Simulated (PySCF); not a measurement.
One formula, C5H7NO2Si, several structures.

PySCF, B3LYP/def2-SVPD, density fitting, gas phase; each molecule at its own GFN2-xTB geometry, one conformer. Singlet excitations by full TDDFT with frozen cores and triplets by Tamm–Dancoff TDDFT. 

Torsions of the conformers computed, which needn't be the lowest (atom-mapped SMILES):
- `[CH2:1]=[C:2]([C:3]#[N:4])[CH2:5][SiH2:6][C:7](=[O:8])[OH:9]`: C1–C2–C5–Si6 102°, C2–C5–Si6–C7 -65°, C5–Si6–C7–O8 -16°, H–O9–C7–Si6 180°
- `[CH2:1]=[C:2]([C:3]#[N:4])[CH2:5][SiH2:6][O:7][CH:8]=[O:9]`: C1–C2–C5–Si6 100°, C2–C5–Si6–O7 -179°, C5–Si6–O7–C8 176°, Si6–O7–C8–O9 -1°
- `[OH:1][Si@H:2]1[O:3][CH2:4][c:5]2[cH:6][cH:7][cH:8][n:9]21`: H–O1–Si2–O3 -41°
- `[CH2:1]=[CH:2][C:3](=[O:4])[C@@H:5]([C:6]#[N:7])[O:8][SiH3:9]`: C1–C2–C3–O4 -3°, C2–C3–C5–C6 59°, C3–C5–O8–Si9 -7°

The conformers of `N#C[C@@H]1CO[SiH2]CC1=O` and `N#C[C@@H]1CO[SiH2]C(=O)C1` aren't listed.

Reference: `C=C(C#N)C[SiH2]C(=O)O`, with HOMO energy -7.65 eV, LUMO energy -1.73 eV, lowest singlet excitation 5.00 eV, lowest triplet excitation 3.62 eV and mean polarisability 96.8 au.

Changes against it:

```
                  molecule  Δ electronic energy (kcal/mol)  Δ HOMO energy (eV)  Δ LUMO energy (eV)  Δ lowest singlet excitation (eV)  Δ lowest triplet excitation (eV)  Δ mean polarisability (au)
C=CC(=O)[C@@H](C#N)O[SiH3]                           +13.7               -0.36               -1.29                             -1.29                             -0.27                        -1.5
   N#C[C@@H]1CO[SiH2]CC1=O                           -16.8               -0.06               +0.02                             -0.66                             +0.20                        -9.1
 N#C[C@@H]1CO[SiH2]C(=O)C1                            -7.0               +0.56               -0.39                             -1.70                             -0.95                        -6.9
```

Rows whose labels were lost:

| row | Δ electronic energy (kcal/mol) | Δ HOMO energy (eV) | Δ LUMO energy (eV) | Δ lowest singlet excitation (eV) | Δ lowest triplet excitation (eV) | Δ mean polarisability (au) |
| --- | --- | --- | --- | --- | --- | --- |
| P | -72.4 | +1.70 | +1.59 | +0.14 | +0.60 | -8.0 |
| Q | -17.1 | -0.22 | -0.20 | +0.81 | -0.01 | -1.9 |

Question: Which row belongs to which of `C=C(C#N)C[SiH2]OC=O` and `O[Si@H]1OCc2cccn21`?

Answer: P = `O[Si@H]1OCc2cccn21` and Q = `C=C(C#N)C[SiH2]OC=O`. P and Q are told apart most clearly by the electronic energy (-72.4 against -17.1 kcal/mol).

Run times: 6 timed runs behind this (TDDFT B3LYP/def2-SVPD; inputs of 16 atoms) took 37 s to 2.6 min of wall time each (median 67 s), on one thread of various Arm Neoverse and Intel Xeon processors. The hosts were shared, so the times are rough.
